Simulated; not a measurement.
Relaxations of different proposals for one formula. BH2O3, drawn as [O]B(O)O. Multiplicity 2 throughout.

Start A:

```xyz
6

O      1.5635    -0.6533    -0.0909
B      0.3373    -0.2230    -0.1246
O     -0.7185    -1.1073    -0.2585
O      0.0537     1.1260    -0.0291
H     -1.5855    -0.6952    -0.2741
H      0.3495     1.5528     0.7771
```
Charge 0, spin multiplicity 2.

Calculation: B3LYP (VWN5)/def2-TZVP, unrestricted.

|  | start | first stationary point | final structure | point group; torsions O3-B2-O4-H6, O4-B2-O3-H5 (°) | ΔE (kcal/mol) |
|---|---|---|---|---|---|
| A | torsions set: O3-B2-O4-H6 = 120 deg, O4-B2-O3-H5 = 0 deg | minimum | same bonds | Cs; -180, 0 | 0.3 |
| B | torsions set: O3-B2-O4-H6 = 60 deg, O4-B2-O3-H5 = 60 deg | minimum | same bonds | C1; 9, 9 | 4.8 |
| C | flat 2D drawing taken as the geometry | first-order saddle (C2v; mode on H; against the end: another conformation or arrangement) | same bonds | C1; -9, -9 | 4.8 |
| D | reference geometry (rough xTB geometry) | minimum | same bonds | C1; -8, -8 | 4.8 |
| E | torsions set: O3-B2-O4-H6 = -60 deg, O4-B2-O3-H5 = 60 deg | first-order saddle (C2v; mode on H; against the end: another conformation or arrangement) | same bonds | C1; 9, 9 | 4.8 |
| F | torsions set: O3-B2-O4-H6 = 120 deg, O4-B2-O3-H5 = 120 deg | minimum | same bonds | C2v; 180, 180 | 0.0 |
| G | torsions set: O3-B2-O4-H6 = 0 deg, O4-B2-O3-H5 = 180 deg | minimum | same bonds | Cs; 0, -180 | 0.3 |

A symmetric start tends to keep its symmetry and may stop on a saddle point; such points were followed down their imaginary modes. ΔE is the electronic energy of the final structure above the lowest one found. Bonds are judged by distance (1.2 times the sum of covalent radii, 1.32 for bridging hydrogen, 1.5 where pieces are held stiffly; atoms across a flat four-ring of two O, N, S or halogen bridges, and doubly bridged s-block atoms, are not joined). These are local relaxations, not a global search.
